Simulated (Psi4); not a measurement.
ClTl, singlet, geometry from GFN2-xTB (such geometries of metal compounds can be far from the true shape) (core potentials on Tl). Base run: R2SCAN/def2-SVP in Psi4.

Psi4 was given this input:
```
memory 2 GB

molecule {
0 1
Tl   -0.00000000   -0.00000000   -0.44980442
Cl    0.00000000    0.00000000    2.14318575
}

set {
  basis def2-svp
}

energy('r2scan')
print_variables()
```

Variants of this job, named by their change:

```tsv
change	ΔE vs base (kcal/mol)	<S^2>	SCF cycles	dipole (D)	outcome
base	0.000	0.000	9	4.55	converged
charge = 0; multiplicity = 5	224.0	6.009	10	3.27	converged
reference = unrestricted	0.000	0.000	9	4.55	converged
charge = -1; multiplicity = 2	-1.61	0.754	9	-	converged
charge = 2; multiplicity = 1	-	-	-	-	not converged
charge = 0; multiplicity = 3	92.9	2.008	9	1.48	converged
charge = 1; multiplicity = 2	223.5	0.758	8	-	converged
charge = 1; multiplicity = 4	359.9	3.757	9	-	converged
```

Open shells are given as the SCF converged; they aren't shown to be the lowest states, and a large step between rows can be another state.

All states are at the same geometry, so the differences are vertical. Another spin state of an ion may lie lower. Anions depend strongly on diffuse functions, and one that lies above the neutral species isn't bound at this level. A row whose <S^2> is well above S(S+1) is a mixture of spin states.
